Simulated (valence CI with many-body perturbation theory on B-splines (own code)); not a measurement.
# Hs94+: calculated level list

Level of theory: configuration interaction combined with many-body perturbation theory (CI+MBPT): four valence electrons over a frozen Dirac-Fock core [Ne], a basis of 11 s, 11 p, 9 d, 7 f, 5 g, 2 h, 1 i functions for each j, with the one-electron correlation potential Σ1 (screened to all orders), the two-electron term Σ2, the three-electron term Σ3, Breit, model QED; selected single and double excitations, second order for the rest (own B-spline code, finite nucleus).

No measured spectrum was set against this ion. As an estimate, large intervals hold to a few tenths of a per cent, small ones and those within an open d or f shell to about a per cent.

Levels 46 to 77 of 77, with energies above the lowest level, (3s^2 3p1/2^2) J=0. "Leading %" is the weight of the configuration and term that name the level; weights of strongly mixed levels are sums over their largest components and can fall short. In the jj column 3d3/2^4 stands for four electrons in 3d with j = 3/2. Lifetimes count E1, E2, E3, M1 and M2 decay at the calculated energies, and are blank where another channel may lead or the interval is too uncertain; long ones can be off by a factor of two.

| No. | Configuration | Term | J | E (eV) | Leading % | Leading jj | Lifetime |
| --- | --- | --- | --- | --- | --- | --- | --- |
| 46 | 3s2 3p 3d | 3D° | 3 | 5738.1 | 68 | 3s^2 3p3/2 3d5/2 (99 %) | 216 fs |
| 47 | 3s2 3p 3d | 1P° | 1 | 5757.4 | 61 | 3s^2 3p3/2 3d5/2 (99 %) | 288 fs |
| 48 | 3s 3p 3d2 | 5G° | 2 | 5854.4 | 34 | 3s 3p1/2 3d3/2^2 (75 %) | 202 fs |
| 49 | 3p3 3d | 3P° | 0 | 5890.0 | 32 | 3p1/2^2 3p3/2 3d3/2 (64 %) | 133 fs |
| 50 | 3s 3p 3d2 | 3G° | 3 | 5891.9 | 14 | 3s 3p1/2 3d3/2^2 (73 %) | 1.00e+03 fs |
| 51 | 3s 3p 3d2 | 5G° | 2 | 5895.7 | 18 | 3p1/2^2 3p3/2 3d3/2 (56 %) | 24.9 fs |
| 52 | 3p3 3d | 3D° | 1 | 5904.2 | 28 | 3p1/2^2 3p3/2 3d3/2 (80 %) | 45.7 fs |
| 53 | 3p3 3d | 3F° | 3 | 5923.5 | 20 | 3p1/2^2 3p3/2 3d3/2 (72 %) | 9.01 fs |
| 54 | 3s 3p2 3d | 5D | 4 | 5954.4 | 45 | 3s 3p1/2 3p3/2 3d5/2 (99 %) | 1.74 ps |
| 55 | 3s 3p 3d2 | 3D° | 1 | 5964.9 | 33 | 3s 3p1/2 3d3/2^2 (98 %) | 7.99 fs |
| 56 | 3s 3p 3d2 | 3P° | 0 | 5968.9 | 34 | 3s 3p1/2 3d3/2^2 (64 %) | 6.09 fs |
| 57 | 3s 3p 3d2 | 3P° | 1 | 5979.1 | 14 | 3s 3p1/2 3d3/2^2 (82 %) | 5.77 fs |
| 58 | 3s 3p 3d2 | 3D° | 2 | 5985.6 | 15 | 3s 3p1/2 3d3/2^2 (81 %) | 4.52 fs |
| 59 | 3s 3p2 3d | 3P | 2 | 5988.4 | 34 | 3s 3p1/2 3p3/2 3d5/2 (96 %) | 77.1 fs |
| 60 | 3s 3p2 3d | 3G | 5 | 5990.4 | 65 | 3s 3p1/2 3p3/2 3d5/2 (100 %) | 16.3 ps |
| 61 | 3s 3p2 3d | 3F | 3 | 6003.0 | 36 | 3s 3p1/2 3p3/2 3d5/2 (99 %) | 244 fs |
| 62 | 3s 3p2 3d | 3D | 3 | 6019.5 | 58 | 3s 3p1/2 3p3/2 3d5/2 (95 %) | 81.1 fs |
| 63 | 3s 3p2 3d | 3P | 1 | 6025.7 | 31 | 3s 3p1/2 3p3/2 3d5/2 (99 %) | 221 fs |
| 64 | 3s 3p2 3d | 3F | 4 | 6027.6 | 41 | 3s 3p1/2 3p3/2 3d5/2 (95 %) | 119 fs |
| 65 | 3s 3p2 3d | 1D | 2 | 6034.0 | 34 | 3s 3p1/2 3p3/2 3d5/2 (97 %) | 54.8 fs |
| 66 | 3s 3p2 3d | 3D | 3 | 6041.5 | 30 | 3s 3p1/2 3p3/2 3d5/2 (81 %) | 18.9 fs |
| 67 | 3s 3p2 3d | 3F | 4 | 6044.3 | 49 | 3s 3p1/2 3p3/2 3d5/2 (82 %) | 32.8 fs |
| 68 | 3s 3p2 3d | 3P | 1 | 6049.0 | 20 | 3s 3p1/2 3p3/2 3d5/2 (81 %) | 39.8 fs |
| 69 | 3s2 3d2 | 3P | 2 | 6067.5 | 15 | 3s 3p1/2 3p3/2 3d5/2 (69 %) | 72.8 fs |
| 70 | 3s 3p2 3d | 3F | 3 | 6070.6 | 21 | 3s 3p1/2 3p3/2 3d5/2 (82 %) | 12.7 fs |
| 71 | 3s 3p2 3d | 3D | 1 | 6071.6 | 29 | 3s 3p1/2 3p3/2 3d5/2 (92 %) | 118 fs |
| 72 | 3s 3p2 3d | 3P | 0 | 6075.2 | 54 | 3s 3p1/2 3p3/2 3d5/2 (97 %) | 120 fs |
| 73 | 3s 3p2 3d | 3D | 2 | 6089.6 | 33 | 3s 3p1/2 3p3/2 3d5/2 (99 %) | 8.56 fs |
| 74 | 3s2 3d2 | 3F | 3 | 6125.9 | 57 | 3s^2 3d3/2 3d5/2 (57 %) | 5.34 fs |
| 75 | 3s2 3d2 | 1G | 4 | 6135.6 | 60 | 3s^2 3d3/2 3d5/2 (78 %) | 6.34 fs |
| 76 | 3s2 3d2 | 3P | 2 | 6139.4 | 33 | 3s^2 3d3/2 3d5/2 (65 %) | 5.30 fs |
| 77 | 3s2 3d2 | 3P | 1 | 6146.4 | 73 | 3s^2 3d3/2 3d5/2 (73 %) | 5.57 fs |

Time and hardware: the run behind this took 3.3 min of wall time on one thread of Arm Neoverse V1. The host was shared, so the time is rough.
